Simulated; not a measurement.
Reaction (ligand exchange at a B–C bond): `BCBS` + `OC[SiH](F)F` → `BOC[SiH](F)F` + `CBS`

Computed with an electronic-structure code on PBE0-D4/def2-TZVP structures; ΔE is electronic, products minus reactants. CCSD(T)/CBS is the MP2 limit (def2-TZVPP, def2-QZVPP) plus CCSD(T) − MP2 in def2-TZVPP, frozen cores. Each species was taken in one conformer, which may not be the lowest.

| level | ΔE (kcal/mol) |
| --- | --- |
| MP2/def2-TZVPP | -32.5 |
| MP2/CBS(def2) | -32.0 |

(1) What does CCSD(T)/CBS give? (An estimate is asked.)

Largest T1 diagnostic among the species: 0.014.

## Answers

(1) Computed: -32.2 kcal/mol. The listed levels differ from it by -0.3, 0.2 kcal/mol.

In def2-TZVPP, CCSD(T) changes the Hartree–Fock value by +2.2 kcal/mol (the triples alone add +0.1 kcal/mol) and MP2 changes it by +2.4 kcal/mol.

CCSD(T)/CBS has its own doubt, a few kJ/mol and more with outer-core shells, so smaller differences from it don't rank the levels.

Wall times of runs on species here: PBE0-D4/def2-TZVP vibrational analysis (2 runs), 62 s to 5.5 min each. They ran on 2 threads of Intel Xeon at 2.5 GHz (where recorded). Some shared hosts; development build.
